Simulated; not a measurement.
Reactions of `C[N](C)[Hf]([NH2])([OH])[Cl]`.

Program: an electronic-structure code. Geometries: PBE0-D4/def2-TZVP. ΔE: electronic, gas phase. CCSD(T)/CBS adds triple-zeta CCSD(T) − MP2 to the extrapolated MP2 energy (def2 sets, frozen cores). This one scheme is used for every species. def2 core potentials past Kr. For Hf, Mo, W outer-core shells are correlated without core-valence functions, which leaves a few kJ/mol of doubt a bond. Each species was taken in one conformer, which may not be the lowest.

```tsv
reaction	HF/CBS(def2) (kJ/mol)
`C[N](C)[Hf]([NH2])([OH])[Cl]` + `C[N](C)[W]([OH])(=[S])=[S]` → `C[N](C)[Hf]([OH])([Cl])[N](C)C` + `[NH2][W]([OH])(=[S])=[S]`	6
`C[N](C)[Hf]([NH2])([OH])[Cl]` + `C#CCC` → `C#[C][Hf]([OH])([Cl])[N](C)C` + `CCN`	74
`C[N](C)[Hf]([NH2])([OH])[Cl]` + `C=CCN(CC)CC` → `CC[N](CC)[Hf]([OH])([Cl])[N](C)C` + `C=CCN`	35
`C[N](C)[Hf]([NH2])([OH])[Cl]` + dimethylamine → `C[N](C)[Hf]([OH])([Cl])[N](C)C` + NH₃	12
`C[N](C)[Hf]([NH2])([OH])[Cl]` + NH₃ → `[NH2][Hf]([NH2])([OH])[Cl]` + dimethylamine	-14
`C[N](C)[Hf]([NH2])([OH])[Cl]` + diethylamine → `CC[N](CC)[Hf]([OH])([Cl])[N](C)C` + NH₃	36
`C[N](C)[Hf]([NH2])([OH])[Cl]` + acetylene → `C#[C][Hf]([OH])([Cl])[N](C)C` + NH₃	20
`C[N](C)[Hf]([NH2])([OH])[Cl]` + `[NH2][Mo](=[O])(=[O])[F]` → `[NH2][Hf]([NH2])([OH])[Cl]` + `C[N](C)[Mo](=[O])(=[O])[F]`	-18
```

**Question.** Give the CCSD(T)/CBS values in the same order. (Estimate.)

**Answer.** The program gave: 13, 77, 16, -12, 8, -11, 19, -22 kJ/mol.

Largest T1 diagnostic: 0.024, for `[NH2][Mo](=[O])(=[O])[F]`.

Wall-clock times of runs on species here (4 to 28 atoms): PBE0-D4/def2-TZVP relaxation (17 runs), 2.4 s to 1.7 min each on 2 to 11 threads, plus one NVIDIA H100 GPU for 7 of the runs; PBE0-D4/def2-TZVP vibrational analysis (14 runs), 6 s to 4 min each on 2 to 4 threads, plus one NVIDIA H100 GPU for 4 of the runs. They ran on various AMD EPYC and Arm Neoverse processors (where recorded). Some hosts and some GPUs were shared with other jobs. The program was a development build.
